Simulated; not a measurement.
Basis sets compared for C₁₀H₂₄O₆Ti (relaxed from a model of cis-Ti(OEt)2(moe)2, whose bonding it doesn't keep). The state is a singlet with charge 0. Geometry PBE-D4/def2-SVP. The program on 2 threads of AMD EPYC 7R13 on a shared host and a share (18 GiB) of an NVIDIA H100 80GB HBM3; times are rough, and most runs start from earlier orbitals.

```tsv
atom	x (Å)	y (Å)	z (Å)
Ti1	-0.1157	-0.3304	0.8424
O2	1.2608	-1.1362	1.6871
C3	2.1955	-0.7424	2.6626
C4	3.4784	-0.2280	2.0170
H5	1.7508	0.0467	3.3162
H6	2.4179	-1.6196	3.3150
H7	4.2154	0.0806	2.7871
H8	3.9402	-1.0143	1.3852
H9	3.2556	0.6427	1.3671
O10	-0.0007	-1.0873	-0.8636
C11	-0.0347	-2.4734	-1.1103
C12	0.0108	-2.7616	-2.6081
H13	0.8275	-2.9749	-0.6037
H14	-0.9566	-2.9250	-0.6644
H15	-0.0160	-3.8539	-2.8016
H16	-0.8536	-2.2978	-3.1274
H17	0.9381	-2.3540	-3.0613
O18	-0.2053	1.3241	1.6933
C19	0.4083	2.5436	1.4279
C20	0.7120	2.6416	-0.0666
O21	1.1735	1.3465	-0.4379
C22	1.5857	1.2206	-1.7883
H23	1.3623	2.6348	2.0050
H24	-0.2352	3.4044	1.7297
H25	1.4843	3.4164	-0.2826
H26	-0.2071	2.8909	-0.6500
H27	0.8047	1.5989	-2.4868
H28	2.5300	1.7832	-1.9647
H29	1.7282	0.1413	-1.9734
O30	-1.5914	-1.1686	1.5529
C31	-2.8891	-0.6405	1.5255
C32	-3.2705	-0.2668	0.1002
O33	-2.3078	0.6780	-0.3559
C34	-2.3245	0.8559	-1.7575
H35	-2.9573	0.2690	2.1718
H36	-3.6215	-1.3864	1.9148
H37	-4.3002	0.1654	0.0522
H38	-3.2462	-1.1790	-0.5441
H39	-2.0171	-0.0732	-2.2890
H40	-3.3318	1.1741	-2.1140
H41	-1.5974	1.6545	-2.0022
```

The 6-31G sets use Cartesian d functions. Single mean-field runs in def2-TZVP are fitted with def2-universal-jkfit.

Binding counts from free atoms (Ti triplet, O triplet, C triplet, H doublet) in the same basis, without a counterpoise term.

| level | functions | energy (Eh) | HOMO (eV) | LUMO (eV) | binding per atom (eV) | wall time |
| --- | --- | --- | --- | --- | --- | --- |
| HF/STO-3G | 122 | -1671.3107 | -7.31 | 9.63 | 3.81 | 2.2 s |
| HF/6-31G | 221 | -1689.9638 | -10.53 | 3.46 | 2.80 | 2.9 s |
| PBE-D4/def2-SVP | 375 | -1694.5842 | -5.28 | -1.59 | 4.40 | 3.5 s |
| PBE0-D4/def2-SVP | 375 | -1694.6405 | -6.81 | -0.74 | 4.28 | 4.2 s |

(1) Estimate the rows for PBE-D4/def2-TZVP, PBE0-D4/def2-TZVP (with forces).

Results:

(1) 
```csv
level,functions,energy (Eh),HOMO (eV),LUMO (eV),binding per atom (eV),wall time
PBE-D4/def2-TZVP,685,-1695.6440,-5.46,-1.73,–,3.9 s
PBE0-D4/def2-TZVP (with forces),685,-1695.6900,-6.94,-0.79,4.22,11 s
```
